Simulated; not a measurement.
`C#[C][GeH2][GaH2]` + H₂O → `C#[C][GeH2][OH]` + `[GaH3]` at 500 K and 1 bar (formal hydrolysis of a Ge–Ga bond).

Calculated with an electronic-structure code (gas phase, PBE0-D4/def2-TZVP geometries, no zero-point term in ΔE). CBS: MP2 limit from def2 TZ/QZ plus the TZ coupled-cluster correction, frozen cores. This one scheme is used for every species. For Ga, Ge outer-core shells are correlated without core-valence functions, which leaves a few kJ/mol of doubt a bond. Scalar relativity is left out up to krypton. Each species was taken in one conformer, which may not be the lowest.

```csv
species,CCSD(T)/CBS energy (Eh),H − E (kJ/mol),S (J/(mol·K))
`C#[C][GeH2][GaH2]`,-4079.08460,173.8,437.8
H₂O,-76.37941,73.2,206.3
`C#[C][GeH2][OH]`,-2229.74950,167.2,383.7
`[GaH3]`,-1925.70545,69.3,243.1
```

H − E and S are ideal-gas, rigid-rotor, harmonic terms from PBE0-D4/def2-TZVP, for one conformer and one mirror image of each species. 1 Eh = 2625.50 kJ/mol, R = 8.31446 J/(mol·K).

By hand: ΔE, ΔH, ΔS and ΔG.

ΔE = (-2229.74950) + (-1925.70545) − (-4079.08460) − (-76.37941) = 0.00906 Eh = 23.8 kJ/mol. Δ(H − E) = 167.2 + 69.3 − 173.8 − 73.2 = -10.5, so ΔH = 13.3 kJ/mol. ΔS = 383.7 + 243.1 − 437.8 − 206.3 = -17.3 J/(mol·K). ΔG = 13.3 − 500 × (-17.3)/1000 = 22.0 kJ/mol.

By hand: the equilibrium constant, and the temperature at which ΔG would vanish if ΔH and ΔS stayed fixed.

log₁₀ K = −ΔG/(RT ln 10) = -2.3. ΔH and −TΔS have one sign here, so there is no such temperature.

TΔS isn't small against ΔH here. A doubt of 5 kJ/mol in ΔE shifts log₁₀ K by 0.5 here. Other conformers and mirror images would add mixing entropy, several J/(mol·K) or more a flexible species. Modes under 60 cm⁻¹, often nearly free rotors, make the harmonic entropy too high. These are equilibria of isolated gas molecules and say nothing of rates. Largest T1 diagnostic: 0.013 (customary marks: 0.02 for closed shells, 0.045 for open ones).

Wall-clock times of runs on species here (3 to 9 atoms): PBE0-D4/def2-TZVP relaxation (4 runs), 0.8 to 83 s each; PBE0-D4/def2-TZVP vibrational analysis (4 runs), 0.8 s to 2.4 min each. They ran on 2 to 4 threads of Arm Neoverse V1 or Arm Neoverse V2 (where recorded). Some hosts were shared, and the program was a development build.
